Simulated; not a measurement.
Harmonic frequencies (cm⁻¹) at PBE0-D4/def2-TZVP from the program: 84, 117, 156, 241, 401, 425, 437, 458, 614, 666, 721, 851, 865, 880, 1204, 1267, 1454, 1457, 2154, 2157, 2374, 3068, 3160, 3164.

Problem. Which molecule is it?
A. `[F][GeH2][C]1=CC1`
B. `C#[C][GeH]([CH3])[F]`
C. `[CH3][GeH2][C]#CF`
D. `FC1=[CH][GeH2][CH2]1`

Solution. C.

Wall-clock times of runs on species here: PBE0-D4/def2-TZVP vibrational analysis (4 runs), 80 s to 3.6 min each. They ran on 4 threads of various Arm Neoverse and Intel Xeon processors. Shared hosts; development build.
